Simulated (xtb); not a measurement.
xtb input (GFN2-xTB):

```bash
xtb mol.xyz --gfn 2 --sp --chrg 0 --uhf 1
```
mol.xyz:
```
1

Al     0.00000000     0.00000000     0.00000000
```

End of the output:

```
         :::::::::::::::::::::::::::::::::::::::::::::::::::::
         ::                     SUMMARY                     ::
         :::::::::::::::::::::::::::::::::::::::::::::::::::::
         :: total energy              -0.905328611479 Eh    ::
         :: gradient norm              0.000000000000 Eh/a0 ::
         :: HOMO-LUMO gap              0.000000000000 eV    ::
         ::.................................................::
         :: SCC energy                -0.905328611479 Eh    ::
         :: -> isotropic ES            0.000000000000 Eh    ::
         :: -> anisotropic ES          0.000000000000 Eh    ::
         :: -> anisotropic XC          0.000000000000 Eh    ::
         :: -> dispersion              0.000000000000 Eh    ::
         :: repulsion energy           0.000000000000 Eh    ::
         :: add. restraining           0.000000000000 Eh    ::
         :: total charge              -0.000000000000 e     ::
         :::::::::::::::::::::::::::::::::::::::::::::::::::::

           -------------------------------------------------
          |                Property Printout                |
           -------------------------------------------------

    * Orbital Energies and Occupations

         #    Occupation            Energy/Eh            Energy/eV
      -------------------------------------------------------------
         1        2.0000           -0.3428351              -9.3290
         2        0.3333           -0.2178443              -5.9278 (HOMO)
         3        0.3333           -0.2178443              -5.9278 (LUMO)
         4        0.3333           -0.2178443              -5.9278
         5                         -0.1118034              -3.0423
         6                         -0.1118034              -3.0423
         7                         -0.1118034              -3.0423
         8                         -0.1118034              -3.0423
         9                         -0.1118034              -3.0423
      -------------------------------------------------------------
                  HL-Gap            0.0000000 Eh            0.0000 eV
             Fermi-level           -0.2494213 Eh           -6.7871 eV

     #   Z          covCN         q      C6AA      α(0)
     1  13 Al       0.000    -0.000   551.912    60.858

 Mol. C6AA /au·bohr⁶  :        551.911958
 Mol. C8AA /au·bohr⁸  :      52895.772532
 Mol. α(0) /au        :         60.858365

Wiberg/Mayer (AO) data.
largest (>0.10) Wiberg bond orders for each atom

 ---------------------------------------------------------------------------
     #   Z sym  total        # sym  WBO       # sym  WBO       # sym  WBO
 ---------------------------------------------------------------------------
     1  13 Al   0.000
 ---------------------------------------------------------------------------

molecular dipole:
                 x           y           z       tot (Debye)
 q only:        0.000       0.000       0.000
   full:        0.000       0.000       0.000       0.000
molecular quadrupole (traceless):
                xx          xy          yy          xz          yz          zz
 q only:        0.000       0.000       0.000       0.000       0.000       0.000
  q+dip:        0.000       0.000       0.000       0.000       0.000       0.000
Note: The following floating-point exceptions are signalling: IEEE_DENORMAL
normal termination of xtb
   full:        0.000       0.000       0.000       0.000       0.000       0.000

           -------------------------------------------------
          | TOTAL ENERGY               -0.905328611479 Eh   |
          | GRADIENT NORM               0.000000000000 Eh/α |
          | HOMO-LUMO GAP               0.000000000000 eV   |
           -------------------------------------------------

------------------------------------------------------------------------
------------------------------------------------------------------------
 total:
 SCF:
```
